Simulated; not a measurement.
Two isomers of CH7FSSi2: A = `FC([SiH3])[SiH2]S`, B = `C[Si](F)([SiH3])S`.

Isolated molecules relaxed with PBE0-D4/def2-TZVP; ΔE leaves out vibrations. CBS: MP2 limit from def2 TZ/QZ plus the TZ coupled-cluster correction, frozen cores. DFT in def2-TZVPP. B3LYP here is the variant with VWN-RPA as its local correlation; programs differ in this. Each species was taken in one conformer, which may not be the lowest.

A:

Z-matrix (Å, degrees):
```
C
Si 1 1.896
Si 1 1.892 2 115.0
F 1 1.410 2 108.9 3 -121.2
H 1 1.098 2 109.0 3 121.9
H 2 1.484 1 109.9 3 57.6
H 2 1.487 1 107.6 3 -61.7
H 2 1.485 1 110.0 3 178.6
S 3 2.132 1 110.9 2 -179.5
H 3 1.485 1 108.5 2 -56.5
H 3 1.484 1 109.2 2 63.8
H 9 1.345 3 93.3 1 56.5
```

B:

Z-matrix (Å, degrees):
```
C
Si 1 1.856
H 1 1.092 2 110.7
H 1 1.093 2 110.3 3 120.1
H 1 1.093 2 110.5 3 -120.3
F 2 1.608 1 108.2 3 -177.2
Si 2 2.341 1 115.4 3 -56.9
S 2 2.133 1 106.4 3 64.5
H 7 1.488 2 109.3 1 171.7
H 7 1.488 2 111.7 1 -67.6
H 7 1.487 2 109.1 1 52.9
H 8 1.344 2 94.9 1 -170.9
```

(1) Which is lower in electronic energy at CCSD(T)/CBS, and by how much? (An estimate is asked.)

(2) Give E(B) − E(A) in kJ/mol with PBE0-D4, CCSD/def2-TZVPP, B3LYP-D4, B2PLYP, B3LYP, MP2/def2-TZVPP, ωB97M-V. (Estimate.)

Largest T1 diagnostic: 0.012.

Answers

(1) Computed: B, by 273.5 kJ/mol.

(2) The calculation gave: PBE0-D4 -271.8, CCSD/def2-TZVPP -269.8, B3LYP-D4 -266.0, B2PLYP -269.4, B3LYP -264.7, MP2/def2-TZVPP -277.5, ωB97M-V -263.7. None reverses the order clearly.

In def2-TZVPP, CCSD(T) changes the Hartree–Fock value by −3.4 kJ/mol (the triples alone add +0.5 kJ/mol) and MP2 changes it by −11.6 kJ/mol. From PBE to PBE0 (25 % exact exchange), in def2-TZVPP and without D4, E(B) − E(A) moves by −5.5 kJ/mol.

Wall-clock times of runs on species here (12 atoms): PBE0-D4/def2-TZVPP single point (2 runs), 2.4 to 3.8 s each; B3LYP-D4/def2-TZVPP single point (2 runs), 3.6 to 6 s each; wB97M-V/def2-TZVPP single point (2 runs), 8.5 to 14 s each; PBE0-D4/def2-TZVP relaxation (2 runs), 23 to 48 s each; CCSD(T)/def2-TZVPP single point (2 runs), 95 s to 3.6 min each. They ran on 4 threads of Arm Neoverse V2 or Intel Xeon 6975P-C. The hosts were shared with other jobs. The program was a development build.
